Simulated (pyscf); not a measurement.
cyclic C₅H₈ (SMILES C=CC1CC1) → cyclic C₅H₈ (SMILES C1=CCCC1) (group migration; singlet surface, restricted closed-shell solutions throughout; C–C broken, C–C formed). PySCF, gas phase, ωB97X-D3(BJ)/def2-SVP geometries. Energies in kJ/mol from the reactant's lowest minimum found.

| level | barrier | reaction energy |
|---|---|---|
| PBE/def2-TZVP | 234.1 | -85.0 |
| r²SCAN/def2-TZVP | … | -86.8 |
| B3LYP-D3(BJ)/def2-TZVP | 248.1 | -88.5 |
| PBE0-D3(BJ)/def2-TZVP | 266.0 | -93.4 |
| ωB97M-D3(BJ)/def2-TZVP | 277.1 | -91.3 |
| HF/def2-TZVP | … | … |

Question: Some entries are withheld; supply them.

Answer: 
- r²SCAN/def2-TZVP, barrier: 251.7
- HF/def2-TZVP, barrier: 347.5
- HF/def2-TZVP, reaction energy: -90.9

The functionals in the table span 43.0 kJ/mol in this barrier, from PBE to ωB97M-D3(BJ)/def2-TZVP. On the reactant side the descent ends in a point that may be a rotor saddle (no frequency run), 4.9 kJ/mol over the lowest minimum found and 286.9 kJ/mol under the saddle at ωB97X-D3(BJ)/def2-TZVP. At ωB97X-D3(BJ)/def2-TZVP the barrier from the zero used here is 291.8 kJ/mol. This is the saddle that the search found; another between the same sides may lie lower. The saddle has diradical character: at ωB97X-D3(BJ)/def2-SVP its closed-shell solution is unstable to symmetry breaking, while those of both minima are stable. A spin-polarised solution thus lies lower at the saddle at that level, and a restricted barrier is higher than an unrestricted one wherever this holds. Stability wasn't tested at the levels in the table.
